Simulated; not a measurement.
Input:

Input:
```yaml
crystal:
  periodic: [false, false, false]
  atoms:
    - {symbol: Hf, position_ang: [-0.01647636, -0.00475991, 0.00201099]}
    - {symbol: H, position_ang: [1.37623373, -0.20908722, 1.10508273]}
    - {symbol: H, position_ang: [-0.86820813, 1.53438564, 0.85640752]}
    - {symbol: H, position_ang: [-0.09589060, -1.81290720, -0.73873605]}
    - {symbol: H, position_ang: [0.77416286, 0.83032217, -1.36754581]}
basis:
  gaussian:
    orbitals: def2-TZVPD
hamiltonian:
  xc: {name: r2SCAN}
total_charge: 1
magnetization: {spin_polarized: true, initial_magnetization: 1}
output: {forces: true}
```

Problem. What final total energy does it print?

Solution. -49.96598 Eh (r2SCAN/def2-TZVPD). The basis has 79 functions.

The spin state was set by rule; other spins were not relaxed.
